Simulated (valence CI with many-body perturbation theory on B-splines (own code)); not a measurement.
**No⁶⁹⁺: magnetic and hyperfine properties of the levels**

Computed by relativistic CI+MBPT: five valence electrons over a frozen Dirac-Fock core [Ar] 3d10, radial functions for each j: 9 s, 9 p, 8 d, 6 f, 3 g, 1 h, with the one-electron correlation potential Σ1, the two-electron term Σ2, the three-electron term Σ3, Breit, model QED; selected CI, second order for the rest (own B-spline code, finite nucleus).

The last digits are not significant, and no measured levels were compared; by estimate large intervals hold to a few tenths of a per cent, small ones and those within an open d or f shell to about a per cent. Among the levels kept, up to 550 cm⁻¹ of a level comes from second order outside the variational space, and about a tenth of that is noise between levels of different J, which matters for small intervals.

A/g_I is the dipole constant over the nuclear g factor μ/I (μ in nuclear magnetons, uniformly magnetised nucleus), B/Q the quadrupole constant per barn. Both hold the static response of the core; the bare values leave it out. Large factors of s and p1/2 electrons are usually good to 5 to 10 %; those of open d and f shells near neutrality can be off by tens of per cent, and small factors of p3/2, d and f electrons come from cancelling terms and can be off by a factor of two or in sign, in half-filled shells by more. B is blank for J = 1/2, where it vanishes, and for nearly pure S terms. Energies count from the lowest level.

Levels are named by their leading jj configuration (3d3/2^4 stands for four electrons in 3d with j = 3/2), which in mixed levels can hold well under half, so a name can repeat and another be missing. Letters in brackets count levels of one name in rising energy.

```
                             Level  E (eV)      g  A/g_I (MHz)  A/g_I bare  B/Q (MHz/b)  B/Q bare
        (4s^2 4p1/2^2 4p3/2) J=3/2     0.0  1.331       205000      197000       458000    447000
        (4s^2 4p1/2^2 4d3/2) J=3/2   258.7  0.783       109000      110000        85800     85100
        (4s^2 4p1/2^2 4d5/2) J=5/2   377.6  1.193        40900       41600        68300     67200
        (4s^2 4p1/2 4p3/2^2) J=3/2   539.9  1.457      -555000     -545000        20200     19800
        (4s^2 4p1/2 4p3/2^2) J=5/2   547.8  1.187       968000      943000        -1390     -1320
        (4s^2 4p1/2 4p3/2^2) J=1/2   558.9  0.649      4020000     3920000                       
        (4s^2 4p1/2^2 4f5/2) J=5/2   657.4  0.845        21600       24000        11700      9290
        (4s^2 4p1/2^2 4f7/2) J=7/2   694.5  1.134        12900       14400         4320       273
        (4s 4p1/2^2 4p3/2^2) J=5/2   721.4  1.458      2210000     2160000        57700     56500
        (4s 4p1/2^2 4p3/2^2) J=1/2   745.7  2.015     1.01e+07     9800000                       
        (4s 4p1/2^2 4p3/2^2) J=3/2   747.5  1.177     -1710000    -1670000       -39100    -38300
(4s^2 4p1/2 4p3/2 4d3/2) J=5/2 [a]   796.5  0.959       725000      708000       -41900    -40400
(4s^2 4p1/2 4p3/2 4d3/2) J=3/2 [a]   798.1  0.890       687000      672000      -273000   -266000
(4s^2 4p1/2 4p3/2 4d3/2) J=1/2 [a]   798.1  0.191      1720000     1690000                       
    (4s^2 4p1/2 4p3/2 4d3/2) J=7/2   805.3  1.011       708000      692000       530000    519000
(4s^2 4p1/2 4p3/2 4d3/2) J=5/2 [b]   828.8  1.141      -159000     -156000       492000    481000
(4s^2 4p1/2 4p3/2 4d3/2) J=3/2 [b]   832.8  1.187         5340        3940        38100     36600
(4s^2 4p1/2 4p3/2 4d3/2) J=1/2 [b]   833.8  1.675      1530000     1490000                       
(4s^2 4p1/2 4p3/2 4d5/2) J=7/2 [a]   903.1  1.304      -332000     -324000       499000    488000
    (4s^2 4p1/2 4p3/2 4d5/2) J=9/2   912.5  1.177       537000      524000       519000    508000
(4s^2 4p1/2 4p3/2 4d5/2) J=3/2 [a]   914.4  1.323      -727000     -708000      -184000   -179000
(4s^2 4p1/2 4p3/2 4d5/2) J=5/2 [a]   917.5  1.106       792000      775000      -334000   -326000
(4s^2 4p1/2 4p3/2 4d5/2) J=5/2 [b]   931.8  1.292      -381000     -372000        -6790     -6330
(4s^2 4p1/2 4p3/2 4d5/2) J=7/2 [b]   934.6  1.134       648000      633000       -37900    -36600
(4s^2 4p1/2 4p3/2 4d5/2) J=3/2 [b]   938.7  0.936      1270000     1240000        46100     45200
    (4s^2 4p1/2 4p3/2 4d5/2) J=1/2   940.7  1.216     -1330000    -1290000                       
(4s 4p1/2^2 4p3/2 4d3/2) J=5/2 [a]   976.9  1.241      1680000     1640000       154000    151000
(4s 4p1/2^2 4p3/2 4d3/2) J=3/2 [a]   977.8  1.246       826000      804000         6920      6100
(4s 4p1/2^2 4p3/2 4d3/2) J=1/2 [a]   978.4  2.292      5430000     5290000                       
    (4s 4p1/2^2 4p3/2 4d3/2) J=7/2   985.6  1.219      1610000     1570000       521000    511000
(4s 4p1/2^2 4p3/2 4d3/2) J=3/2 [b]  1000.2  1.004       830000      810000      -246000   -240000
(4s 4p1/2^2 4p3/2 4d3/2) J=5/2 [b]  1007.7  0.924      -752000     -733000       313000    307000
(4s 4p1/2^2 4p3/2 4d3/2) J=1/2 [b]  1008.8  0.542      1700000     1660000                       
        (4s^2 4p1/2 4d3/2^2) J=5/2  1061.6  0.758       847000      830000        31100     30400
    (4s 4p1/2^2 4p3/2 4d5/2) J=9/2  1081.4  1.332      1240000     1210000       522000    510000
        (4s^2 4p1/2 4d3/2^2) J=1/2  1090.8  0.642      4010000     3910000                       
(4s 4p1/2^2 4p3/2 4d5/2) J=5/2 [a]  1096.7  1.365      1980000     1930000      -264000   -258000
        (4s^2 4p1/2 4d3/2^2) J=3/2  1097.4  0.833      -691000     -671000       -34600    -33800
              (4s^2 4p3/2^3) J=3/2  1099.9  1.294       159000      152000      -459000   -448000
(4s 4p1/2^2 4p3/2 4d5/2) J=7/2 [a]  1104.1  1.258       610000      595000       280000    274000
```

Timing: the calculation behind this needed 7 min on one thread of Arm Neoverse N1. The host was shared, so the time is rough.
